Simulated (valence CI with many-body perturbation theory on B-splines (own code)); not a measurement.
Questions on Fr⁷¹⁺

Computed by configuration interaction combined with many-body perturbation theory (CI+MBPT): six valence electrons over a frozen Dirac-Fock core [Ne], a basis of 9 s, 9 p, 8 d, 6 f, 3 g, 1 h functions for each j, with the one-electron correlation potential Σ1 (screened to all orders), the two-electron term Σ2, the three-electron term Σ3, Breit, model QED; selected single and double excitations, second order for the rest, scaled by the run's own slope (own B-spline code, finite nucleus).

The last digits are not significant, and no measured levels were compared; by estimate large intervals hold to a few tenths of a per cent, small ones and those within an open d or f shell to about a per cent. Among the levels kept, up to 1200 cm⁻¹ of a level comes from second order outside the variational space, and about a tenth of that is noise between levels of different J, which matters for small intervals.

Levels are named by their leading jj configuration (3d3/2^4 stands for four electrons in 3d with j = 3/2), which in mixed levels can hold well under half, so a name can repeat and another be missing.

Rates and lifetimes use the calculated energies. Strong lines usually hold to 10 to 20 %, long lifetimes can be off by a factor of two.

(1) What is the ground level?

(2) What are the static dipole polarisabilities of the lowest levels?

(3) How well does LS coupling describe the low levels?

(4) What is the ionisation energy?

(5) Where does the other parity begin?

Answers

(1) (3s^2 3p1/2^2 3p3/2^2) J=2, composition 67 % 3s2 3p4 3P + 32 % 3s2 3p4 1D, g = 1.320.

(2) (3s^2 3p1/2^2 3p3/2^2) J=2 0.00142; (3s^2 3p1/2^2 3p3/2^2) J=0 0.00141 bohr³, of which the core gives 2.09e-05.

(3) Among the lowest 20 levels the leading LS term, summed over configurations, holds 45 % on average. For single configurations the figures are 45 % in LS and 99 % in jj coupling. Terms mix most in the J = 2 level at 977.3 eV, where the leading one holds 22 %.

(4) 8806.2 eV; NIST lists 8800 ± 60 eV (theoretical).

(5) At (3s^2 3p1/2^2 3p3/2 3d3/2) J=2, 289.9 eV.

Timing: the calculation behind this took 6.7 min (wall time) on one thread of Intel Xeon at 2.3 GHz. The host was shared with other jobs.
